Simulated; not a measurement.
Am III, 93 electrons, occupied as [Hg] 5f(up 3.5, down 3.5) 7s(up 0.5, down 0.5) 6p(up 3, down 2) (fractional occupations, a model configuration).

All-electron calculation, scalar-relativistic Kohn-Sham, LDA (Slater exchange, Perdew-Wang correlation), spin-polarised, spherical densities, finite nucleus; Fermi nuclear charge, rms radius 5.9048 fm. Program: a radial shooting solver on a logarithmic mesh with Libxc functionals.

Energy parts (eV):
total: -825858.63
kinetic: 983007.85
electron-nucleus: -2100307.58
Hartree: 304636.50
exchange-correlation: -13195.40

Orbitals (lengths in bohr, moments of r in powers of bohr; r(max) is where P^2 peaks; r(90%) holds 90 % of the orbital's charge):
orbital,occ.,eigenvalue (eV),r(max),r(90%),<r^2>
1s up,1,-125326.6,0.007670,0.0242,0.0002392
1s down,1,-125326.6,0.007670,0.0242,0.0002392
2s up,1,-23742.25,0.04599,0.0855,0.003558
2s down,1,-23742.23,0.04599,0.0855,0.003558
2p up,3,-19523.23,0.03963,0.0840,0.003232
2p down,3,-19523.19,0.03963,0.0840,0.003232
3s up,1,-6069.012,0.1304,0.207,0.02279
3s down,1,-6068.985,0.1304,0.207,0.02279
3p up,3,-4906.379,0.1339,0.218,0.02472
3p down,3,-4906.350,0.1339,0.218,0.02472
3d up,5,-3942.028,0.1096,0.206,0.02064
3d down,5,-3942.000,0.1096,0.206,0.02064
4s up,1,-1586.669,0.2898,0.435,0.1045
4s down,1,-1586.627,0.2898,0.435,0.1045
4p up,3,-1207.106,0.3112,0.475,0.1229
4p down,3,-1207.061,0.3112,0.475,0.1229
4d up,5,-840.9522,0.3139,0.503,0.1335
4d down,5,-840.9038,0.3139,0.503,0.1335
4f up,7,-458.8657,0.2706,0.515,0.1301
4f down,7,-458.8180,0.2706,0.515,0.1301
5s up,1,-370.3299,0.5964,0.883,0.4380
5s down,1,-370.2359,0.5964,0.883,0.4380
5p up,3,-250.5765,0.6642,1.00,0.5603
5p down,3,-250.4759,0.6643,1.00,0.5601
5d up,5,-129.0899,0.7471,1.20,0.7728
5d down,5,-128.9370,0.7470,1.20,0.7714
6s up,1,-68.9107,1.263,1.96,2.120
6s down,1,-68.3505,1.261,1.96,2.117
6p up,3,-40.5087,1.517,2.45,3.260
6p down,2,-39.8986,1.516,2.46,3.274
5f up,3.5,-20.3939,0.9574,2.08,2.029
5f down,3.5,-20.0033,0.9548,2.07,2.023
7s up,0.5,-16.7911,2.999,4.67,12.07
7s down,0.5,-16.6305,3.017,4.70,12.23

The highest occupied level is 7s down at -16.631 eV. The electron density at the nucleus is 8.713e+06 e/bohr^3 (large components only).

Time and hardware: the run behind this needed 0.29 s of wall time on one thread (processor not recorded).
